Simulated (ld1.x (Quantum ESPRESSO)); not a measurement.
# Plane-wave convergence, TM potential for berkelium

ld1.x (Quantum ESPRESSO) 7.5 input, shortened:

```
&input
   title='Bk', zed=97., rel=1, dft='PBE', iswitch=3,
   config='[Rn] 5f9 6d0 7s1.5 7p0'
 /
 &inputp
   pseudotype=2, tm=.true., lloc=-1, rcloc=3.55,
   nlcc=.false.
 /
4
7S  1  0   1.50   0.00  3.35  3.35  0.0
6P  2  1   6.00   0.00  2.50  2.50  0.0
6D  3  2   0.00   0.00  3.85  3.85  0.0
5F  4  3   9.00   0.00  1.55  1.55  0.0
 &test
   configts(1)='5f9 6p6 6d0 7s1.5 7p0'
 /
```

The pseudo-atom Hamiltonian at the reference potential is diagonalised in spherical Bessel functions j_l(qr) that vanish at 20 bohr, with q² up to the cutoff. All-electron valence levels (Ry): 7s -0.4777, 6p -1.9750, 7p -0.2125, 6d -0.2628, 5f -0.4917.

How do the lowest levels (Ry) of each channel move with the cutoff, and are there ghosts?

```tsv
cutoff (Ry)	s #1	p #1	p #2	p #3	d #1	d #2	f #1	f #2	Σ f·Δε (mRy)
8	-0.4765	-1.9413	-0.2016	-0.0263	-0.2563	-0.0308	0.0181	0.1165	4792.0
21	-0.4777	-1.9745	-0.2034	-0.0270	-0.2628	-0.0317	0.0180	0.1164	4591.0
45	-0.4777	-1.9750	-0.2035	-0.0270	-0.2628	-0.0317	0.0178	0.1148	4585.4
70	-0.4777	-1.9750	-0.2035	-0.0270	-0.2628	-0.0317	-0.2565	0.0190	2116.8
120	-0.4777	-1.9750	-0.2035	-0.0270	-0.2628	-0.0317	-0.4910	0.0186	6.5
230	-0.4777	-1.9750	-0.2035	-0.0270	-0.2628	-0.0317	-0.4917	0.0186	0.1
400	-0.4777	-1.9750	-0.2035	-0.0270	-0.2628	-0.0317	-0.4917	0.0186	0.0
```

Result: no extra level below or beside the all-electron valence levels (s, p, d, f tested); 10 mRy is reached at 120 Ry and 1 mRy at 180 Ry.

1 of 7 tests not solved or not reliable.

Time and hardware: the calculation behind this took 7 s (wall time) on one thread (processor not recorded).
